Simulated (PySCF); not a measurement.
Relative stability

The two ends of one reaction step of CH₄F₂Si, singlet (PBE0-D4/def2-TZVP).

A:

```xyz
8
angstrom
Si -1.1030 1.8605 0.2030
C 0.9303 -0.9020 0.1547
H -0.0296 -1.1910 0.5832
F -2.1634 0.8191 0.8028
F -1.2337 1.5418 -1.3625
H 0.7883 -0.5611 -0.8711
H 1.5973 -1.7637 0.1565
H 1.3802 -0.1077 0.7527
```

B:

```xyz
8
angstrom
Si -1.2248 0.4185 -0.4796
C 0.6224 0.7927 -0.3910
H -1.0135 -1.6540 1.0609
F -0.9969 -0.9257 1.6387
F -1.1267 -1.1642 -0.9380
H 0.9532 1.0161 -1.4155
H 1.2229 -0.0427 -0.0225
H 0.8220 1.6821 0.2127
```

PySCF 2.14 with density fitting (its default auxiliary sets; JK sets also for MP2 and CCSD(T)); basis: def2-TZVPP; cores frozen in the correlated methods. B3LYP uses VWN-RPA correlation.

(1) Which structure is lower at CCSD(T), and by how much? (To be estimated.)

The T1 diagnostic stays at or below 0.014. The restricted Hartree–Fock reference is unstable towards an unrestricted one at one or more of these structures.

Answers

(1) By the calculation: A, by 45.41 kcal/mol (electronic energy, against the other). By their contacts, A is a complex of SiF₂ + CH₄ and B is a complex of CH₃FSi ([CH3][Si][F]) + HF.

All methods give the same order:

| method | E(B) − E(A) (kcal/mol) |
| --- | --- |
| SPW92 | 39.84 |
| PBE-D4 | 42.75 |
| r2SCAN-D4 | 44.93 |
| PBE0-D4 | 43.07 |
| B3LYP-D4 | 46.29 |
| BHLYP-D4 | 46.89 |
| wB97M-V | 45.20 |
| HF | 49.99 |
| MP2 | 45.76 |
| CCSD | 45.94 |
| CCSD(T) | 45.41 |

Labels in which every atom is bracketed show which atoms are joined, not bond orders.

For scale, one of the runs: CCSD(T)/def2-TZVPP, 191 basis functions, launched by `OMP_NUM_THREADS=4 python run.py`. The run took 4.5 min on 4 CPU threads of an Intel Xeon Platinum 8375C (shared host), with 2.4 GiB of host memory at its peak.
